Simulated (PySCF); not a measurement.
How methods differ on the ionisation energy of Np⁵²⁺

Np⁵²⁺ [Kr] 4d5 (6S) → Np⁵³⁺ [Kr] 4d4 (5D), as a difference of total energies. All numbers are calculated (PySCF 2.14, scalar relativity by spin-free X2C-1e, in an uncontracted even-tempered set (18 s from 6.9 bohr⁻², ratio 2.5; 14 p from 9 bohr⁻², ratio 2.5; 8 d from 9 bohr⁻², ratio 2.5; 4 f from 40 bohr⁻², ratio 2.7; 3 g from 60 bohr⁻², ratio 2.7)). Correlated levels: outer shells: [Ar] 3d10 frozen; virtual orbitals above 40 to 60 times the deepest correlated orbital energy dropped. The calculations carry no spin-orbit coupling.

| method | ionisation energy (eV) |
| --- | --- |
| UHF | 3079.5 |
| LDA | 3078.7 |
| PBE | 3078.8 |
| PBE0 | 3079.5 |
| r2SCAN | 3080.3 |
| MP2 (outer shells) | 3079.4 |
| SCS-MP2 (outer shells) | 3079.1 |

Spin-orbit coupling is strong in these open shells (close to jj coupling). The scalar numbers leave it out and a first-order estimate fails, so it can dominate the gap to the real levels.

Breit and QED terms and the two-electron picture change are absent.

For comparison: 3041 ± 4 eV (theoretical estimate listed by NIST; NIST Atomic Spectra Database, ionization energies).
